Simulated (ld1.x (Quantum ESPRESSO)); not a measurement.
## Scattering properties, TM semilocal potential for europium (Eu)

| Property | Result |
| --- | --- |
| Element | europium |
| Generator | ld1.x (Quantum ESPRESSO) 7.5 |
| Type | norm-conserving Troullier–Martins (semilocal form) |
| Functional | LDA (PZ) |
| Relativity | scalar-relativistic |
| Frozen core | [Kr] 4d10 4f6 |
| Valence charge | 11 |
| Reference configuration | 5s2 5p6 5d1 6s2 6p0 |
| Partial waves | 5s (bound): rc 2.40 bohr; 5p (bound): rc 2.25 bohr; 5d (bound): rc 1.95 bohr |
| Local potential | the d channel |
| Core correction | Bessel-smoothed model core, default radius (core density twice the valence density) |

Occupied shells without a wave of their own: 6s. They enter only through the test configuration that unscreens the potential, and ld1.x also counts them in the model core charge.

The phase is arctan(r·u′/u) with u = r·R(r), unwrapped; energies in Ry, scanned from -6 to 5 Ry. A pole is an energy at which the radial function vanishes at the test radius. The pseudo phase is shifted by a multiple of π to meet the all-electron one at the reference energy, and phase errors are pseudo minus all-electron; the curves can meet again beyond the range given. Levels narrower than the energy grid can be missing from the lists of poles.

```
channel  radius (bohr)  reference energy (Ry)  poles, all-electron  poles, pseudo  unbroken range about the reference energy with phases within 0.05 rad  phase error 1 Ry above the reference energy (rad)
      s           2.59                  -3.55          -3.40, 4.28    -3.33, 1.84                                       not even at the reference energy                                             -0.008
      p           2.59                  -1.96                -1.58    -1.53, 4.79                                       not even at the reference energy                                             +0.004
      d           2.59                  -0.21                 1.07           1.11                                       not even at the reference energy                                             +0.012
```

A Bessel basis up to 400 Ry misses an occupied level by 0.02 Ry, so cutoffs and ghosts were not judged. The potential misses its own reference levels by up to 1.6 eV, so it is not fit for use. ld1.x takes every shell without a wave as core, so the model core holds the 6s electrons as well and exchange and correlation see them twice. This cancels in the reference configuration, but the file is broken for other ones, and its errors say nothing about a proper core correction.

Phases in the s channel:

```tsv
E (Ry)	all-electron	pseudo
-6.00	1.383	1.381
-5.48	1.367	1.365
-4.96	1.343	1.341
-4.44	1.297	1.296
-3.92	1.100	1.136
-3.40	-1.567	-1.505
-2.88	-1.729	-1.729
-2.36	-1.788	-1.801
-1.84	-1.838	-1.870
-1.32	-1.901	-1.974
-0.80	-1.995	-2.199
-0.28	-2.169	-2.954
0.24	-2.575	-4.118
0.76	-3.466	-4.486
1.28	-4.133	-4.627
1.80	-4.399	-4.707
2.32	-4.526	-4.766
2.84	-4.600	-4.819
3.36	-4.650	-4.880
3.88	-4.688	-4.964
4.40	-4.719	-5.119
4.92	-4.746	-5.539
```

Time and hardware: the calculation behind this took 5.5 s of wall time on one thread (processor not recorded).
